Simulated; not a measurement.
Results of a calculation; reference values are marked as such.
At2+, 83 electrons, occupied as [Hg] 6p3. Code: a radial shooting solver on a logarithmic mesh with Libxc functionals. Model: scalar-relativistic Kohn-Sham, BLYP, spin-unpolarised, spherical densities, finite nucleus; Fermi nuclear charge, rms radius 5.5391 fm.

Normalised radial functions P(r) = r R(r), r in bohr:

r,5s,5p,6s
0.0009247,0.1038,0.0031,0.0416
0.001076,0.1151,0.0040,0.0462
0.001253,0.1274,0.0051,0.0511
0.001459,0.1405,0.0065,0.0564
0.001685,0.1536,0.0083,0.0616
0.001961,0.1680,0.0106,0.0674
0.002283,0.1829,0.0135,0.0733
0.002658,0.1977,0.0172,0.0793
0.00307,0.2114,0.0217,0.0848
0.003574,0.2249,0.0276,0.0902
0.004161,0.2366,0.0351,0.0949
0.004844,0.2455,0.0444,0.0984
0.005594,0.2502,0.0553,0.1003
0.006512,0.2499,0.0695,0.1002
0.007581,0.2426,0.0867,0.0973
0.008826,0.2264,0.1075,0.0907
0.01019,0.2013,0.1308,0.0807
0.01187,0.1629,0.1591,0.0652
0.01381,0.1111,0.1912,0.0445
0.01608,0.0459,0.2261,0.0183
0.01872,-0.0314,0.2623,-0.0128
0.02162,-0.1129,0.2954,-0.0455
0.02517,-0.2018,0.3253,-0.0811
0.0293,-0.2847,0.3446,-0.1143
0.03411,-0.3495,0.3467,-0.1402
0.0394,-0.3811,0.3261,-0.1527
0.04586,-0.3693,0.2736,-0.1477
0.05339,-0.2998,0.1850,-0.1195
0.06216,-0.1691,0.0605,-0.0667
0.07178,0.0029,-0.0833,0.0025
0.08357,0.2108,-0.2448,0.0859
0.09729,0.4033,-0.3877,0.1627
0.1133,0.5264,-0.4752,0.2108
0.1308,0.5311,-0.4739,0.2107
0.1523,0.3881,-0.3606,0.1505
0.1773,0.1031,-0.1346,0.0334
0.2064,-0.2609,0.1653,-0.1134
0.2383,-0.5799,0.4499,-0.2382
0.2775,-0.7706,0.6605,-0.3049
0.323,-0.7185,0.6958,-0.2672
0.376,-0.4032,0.5144,-0.1206
0.4378,0.1038,0.1407,0.0966
0.5056,0.6338,-0.3123,0.3024
0.5886,1.0945,-0.7782,0.4415
0.6852,1.3398,-1.1180,0.4400
0.7977,1.3345,-1.2604,0.2811
0.9212,1.1420,-1.2073,0.0167
1.072,0.8375,-1.0037,-0.3117
1.248,0.5309,-0.7309,-0.6074
1.453,0.2899,-0.4672,-0.8034
1.679,0.1413,-0.2701,-0.8682
1.954,0.0560,-0.1318,-0.8153
2.275,0.0183,-0.0549,-0.6729
2.648,0.0048,-0.0191,-0.4904
3.058,0.0011,-0.0059,-0.3232
3.561,0.0002,-0.0013,-0.1823
4.145,0.0000,-0.0002,-0.0886
4.826,0.0000,0.0000,-0.0363
5.573,0.0000,0.0000,-0.0130
6.488,0.0000,0.0000,-0.0035
7.553,0.0000,0.0000,-0.0007

5s: eigenvalue -205.31 eV, 4 radial nodes at r = 0.0176, 0.0716, 0.185, 0.425 bohr, <r> = 0.788 bohr, 90 % of the charge inside 1.12 bohr. 5p: eigenvalue -135.71 eV, 3 radial nodes at r = 0.0662, 0.190, 0.459 bohr, <r> = 0.894 bohr, 90 % of the charge inside 1.28 bohr. 6s: eigenvalue -37.088 eV, 5 radial nodes at r = 0.0176, 0.0714, 0.184, 0.410, 0.929 bohr, <r> = 1.89 bohr, 90 % of the charge inside 2.70 bohr.

Cost: the calculation behind this took 0.13 s of wall time on one thread (processor not recorded).
